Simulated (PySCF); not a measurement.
Some computed properties have been withheld. Give your best values.

C7H17NP (charge +1).
Numbering: `[CH2:1]=[CH:2][P+:3]([CH3:4])([CH3:5])[N:6]([CH3:7])[CH2:8][CH3:9]` (hydrogens: H10, H11 on C1; H12 on C2; H13, H14, H15 on C4; H16, H17, H18 on C5; H19, H20, H21 on C7; H22, H23 on C8; H24, H25, H26 on C9)

Conformer (atom-mapped SMILES and torsion angles): `[CH2:1]=[CH:2][P+:3]([CH3:4])([CH3:5])[N:6]([CH3:7])[CH2:8][CH3:9]`: C1–C2–P3–C4 -45°, C2–P3–N6–C7 178°, P3–N6–C8–C9 67°.

```csv
property,level,value
point group of the GFN2-xTB geometry,GFN2-xTB,?
"rotational constants A, B, C of the GFN2-xTB geometry",GFN2-xTB,"1.539, 1.192, 0.979 GHz"
HOMO energy,PBE0/pcSseg-1,-11.24 eV
LUMO energy,PBE0/pcSseg-1,?
13C chemical shifts (computed TMS as zero) by class,GIAO PBE0/pcSseg-1,?
1H chemical shifts (computed TMS as zero) by class,GIAO PBE0/pcSseg-1,?
"isotropic shieldings of nuclei other than C and H, by class",GIAO PBE0/pcSseg-1,?
```

Electronic properties: PySCF, gas phase, density fitting. GFN2-xTB frequencies show an imaginary mode (30i cm⁻¹), so this geometry is no minimum at that level. NMR classes are plain means over equivalent atoms (diastereotopic ones count apart unless rotation or inversion swaps them), as if these changed places fast; in this geometry the members of some classes differ.

Question: What are the isotropic shieldings of nuclei other than C and H, by class?

Answer: 216 (N6), 285 (P3) ppm.

Question: Give the point group of the GFN2-xTB geometry.

Answer: C1.

Question: What is the LUMO energy?

Answer: -5.35 eV.

Question: What are the 1H chemical shifts (computed TMS as zero) by class?

Answer: 7.65 (H10), 7.14 (H11), 6.51 (H12), 3.26 (H22/H23), 2.88 (H19/H20/H21), 2.05 (H13/H14/H15/H16/H17/H18), 1.19 (H24/H25/H26) ppm.

Question: What are the 13C chemical shifts (computed TMS as zero) by class?

Answer: 159.5 (C1), 126.3 (C2), 49.3 (C8), 34.5 (C7), 15.7 (C4/C5), 14.6 (C9) ppm.

With B = h/(8π²I), that is 505.379 GHz u Å² over I, the principal moments of inertia are 328.3, 423.8 and 516.0 u Å² (most abundant isotopes); the inertial defect Ic − Ia − Ib is -236.1 u Å² (zero for a rigid planar frame, negative otherwise). The rotational constants make it an asymmetric top with κ = (2B − A − C)/(A − C) = -0.24, nearer the prolate limit (−1).

One conformer stands for the species.

Cost: the PBE0/pcSseg-1 NMR shielding run behind this (26 atoms in its input) needed 57 s (wall time) on one thread of Arm Neoverse V1, with a peak memory of 1.1 GiB. The host was shared, so the time is rough.
